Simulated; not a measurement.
Two isomers of CH7NSSi2: A = `N[SiH]1[SiH2]CS1`, B = `[SiH3][SiH]1NCS1`.

Isolated molecules relaxed with PBE0-D4/def2-TZVP; ΔE leaves out vibrations. CCSD(T)/CBS is the MP2 limit (def2-TZVPP, def2-QZVPP) plus CCSD(T) − MP2 in def2-TZVPP, frozen cores. DFT in def2-TZVPP. B3LYP here is the variant with VWN-RPA as its local correlation; programs differ in this. One conformer a species, not always the lowest.

A:

Z-matrix (Å, degrees):
```
Si
Si 1 2.324
N 1 1.704 2 122.2
S 1 2.171 2 79.3 3 -115.5
H 1 1.488 2 119.5 3 133.8
C 2 1.900 1 84.6 3 130.8
H 2 1.492 1 125.3 3 -110.7
H 2 1.491 1 111.0 3 21.9
H 3 1.006 1 121.6 2 157.8
H 3 1.006 1 122.5 2 -44.0
H 6 1.091 2 114.7 1 -135.2
H 6 1.091 2 113.4 1 99.0
```

B:

Z-matrix (Å, degrees):
```
Si
Si 1 2.348
H 1 1.488 2 109.8
H 1 1.491 2 111.1 3 120.1
H 1 1.489 2 110.0 3 -120.1
N 2 1.724 1 117.4 3 -45.3
S 2 2.142 1 115.0 3 48.8
H 2 1.492 1 109.0 3 -179.2
C 6 1.453 2 100.7 1 107.0
H 6 1.006 2 131.3 1 -36.9
H 9 1.094 6 113.9 2 -108.7
H 9 1.094 6 113.4 2 125.1
```

Problem. Which isomer does CCSD(T)/CBS put lower? Give the gap. (Estimate.)

Solution. The calculation gave: A, by 95.2 kJ/mol.

Problem. Give E(B) − E(A) in kJ/mol with CCSD/def2-TZVPP, PBE-D4, B2PLYP, r2SCAN-D4, PBE0-D4, MP2/def2-TZVPP, B3LYP-D4. (Estimate.)

Solution. The calculation gave: CCSD/def2-TZVPP 88.6, PBE-D4 92.6, B2PLYP 91.8, r2SCAN-D4 95.7, PBE0-D4 92.8, MP2/def2-TZVPP 96.5, B3LYP-D4 90.1. None reverses the order clearly.

Largest T1 diagnostic: 0.013.

In def2-TZVPP, CCSD(T) changes the Hartree–Fock value by +11.1 kJ/mol (the triples alone add +1.9 kJ/mol) and MP2 changes it by +17.1 kJ/mol.

Wall times of runs on species here (12 atoms): PBE-D4/def2-TZVPP single point (2 runs), 2.8 to 3.5 s each; PBE0-D4/def2-TZVPP single point (2 runs), 3.7 to 4.7 s each; r2SCAN-D4/def2-TZVPP single point (2 runs), 5.5 to 7 s each; MP2/def2-QZVPP single point (2 runs), 25 to 31 s each; PBE0-D4/def2-TZVP relaxation (2 runs), 32 to 35 s each; CCSD(T)/def2-TZVPP single point (2 runs), 3.1 to 3.8 min each. They ran on 4 threads of Arm Neoverse V1 or Arm Neoverse V2. The hosts were shared, so the times are rough. The program was a development build.
